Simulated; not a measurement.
Reactions of CH₇BSi, SMILES `CB[SiH3]`.

Program: an electronic-structure code. Geometries: PBE0-D4/def2-TZVP. ΔE: electronic, gas phase. CCSD(T)/CBS adds triple-zeta CCSD(T) − MP2 to the extrapolated MP2 energy (def2 sets, frozen cores). This one scheme is used for every species, atoms too. Functionals use def2-TZVPP. Open shells (•) are unrestricted, without spin–orbit coupling. Spin–orbit coupling would lower the free atoms: a little for F. def2 core potentials past Kr. Bonds to I, Sn are less sure, by a few kJ/mol each and by 10 to 20 or more in all where they break to atoms, as the def2 sets lack core-valence functions. One conformer a species, not always the lowest. Close contacts that the SMILES don't draw, and that count in the energies: H···Al 1.95 Å in `CB[NH][AlH2]`.

```tsv
reaction	PBE0-D4 (eV)	ωB97M-V (eV)	CCSD(T)/CBS(def2) (eV)
`CB[SiH3]` → `B[SiH2]C`	0.19	0.16	0.14
`CB[SiH3]` + `[NH2][Sn][OH]` → `[NH2][Sn][O][SiH3]` + `BC`	-1.17	-1.33	-1.33
`CB[SiH3]` + HI → `CBI` + SiH₄	-1.00	-1.03	-1.08
`CB[SiH3]` + F• → `C[B][SiH3]`• + H–F	-1.55	-1.46	-1.61
`CB[SiH3]` + `N[SiH3]` → `CBN[SiH3]` + SiH₄	-1.58	-1.67	-1.64
`CB[SiH3]` + `[NH2][AlH2]` → `CB[NH][AlH2]` + SiH₄	-1.45	-1.49	-1.46
`CB[SiH3]` + `O[CH2][AlH][Cl]` → `[SiH3]O[CH2][AlH][Cl]` + `BC`	-1.05	-1.20	-1.19
`CB[SiH3]` + `OC(F)(F)F` → `FC(F)(F)O[SiH3]` + `BC`	-0.88	-1.07	-1.06
`CB[SiH3]` + `OCF` → `FCOB[SiH3]` + CH₄	-1.29	-1.35	-1.35
`CB[SiH3]` + `CC[SiH3]` → `[SiH3]CC[SiH3]` + `BC`	-0.02	-0.12	-0.10
```

Largest T1 diagnostic: 0.017, for `[NH2][Sn][OH]`.

Wall-clock times of runs on species here (2 to 14 atoms): PBE0-D4/def2-TZVPP single point (23 runs), 0.15 to 3.9 s each; wB97M-V/def2-TZVPP single point (23 runs), 0.55 to 25 s each; PBE0-D4/def2-TZVP relaxation (23 runs), 0.76 to 87 s each; PBE0-D4/def2-TZVP vibrational analysis (21 runs), 1.2 s to 2.8 min each. They ran on 2 to 4 threads of various AMD EPYC, Arm Neoverse and Intel Xeon processors (where recorded). Some hosts were shared with other jobs. The program was a development build.
